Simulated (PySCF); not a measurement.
**Relativistic effects on the NMR shieldings of (GeH3)3P ([GeH3][P]([GeH3])[GeH3], Ge3H9P)**

Numbering as in the mapped SMILES `[GeH3:1][P:2]([GeH3:3])[GeH3:4]`. Hydrogens are named by the atom that carries them.

Calculated values (PySCF 2.14.0): GIAO shieldings, PBE/pcSseg-1 (x2c-TZVPall-2c with s functions decontracted on Ge), gas phase, Gaussian nuclear model, PBE0-D3(BJ)/def2-SVP geometry.

Equivalent atoms are averaged.

Isotropic shieldings, spin-free X2C:
```csv
atoms,σ (ppm)
Ge1/Ge3/Ge4,1495
H(Ge1)/H(Ge3)/H(Ge4),26.62
```

**Question.** Give the shieldings of the two-component calculation and the changes.

**Answer.** 
```csv
atoms,place against the nearest atom past Zn,spin change,"σ, full (ppm)"
Ge1/Ge3/Ge4,itself,+190,1686
H(Ge1)/H(Ge3)/H(Ge4),bonded,+0.08,26.70
```

Spin change: spin–orbit X2C less spin-free X2C; at a heavy nucleus it also holds the spin-dependent field terms, which shield all compounds of the element alike (a few ppm at F already). At H(Ge1)/H(Ge3)/H(Ge4) (bonded): shielded by 0.08 ppm, so its chemical shift falls against a spin-free estimate.

**Question.** How much does spin–orbit coupling lower the total energy, and what happens to the HOMO–LUMO gap?

**Answer.** With screened-nuclear spin–orbit coupling the energy falls by 3.4 eV, nearly all of it in the cores of the heavy atoms; the gap goes from 5.17 to 5.16 eV.

Of two timed runs behind this (inputs of 13 atoms), the shorter took 57 s of wall time and the longer 2.3 min, on one thread of Intel Xeon Platinum 8259CL. The hosts were shared with other jobs.
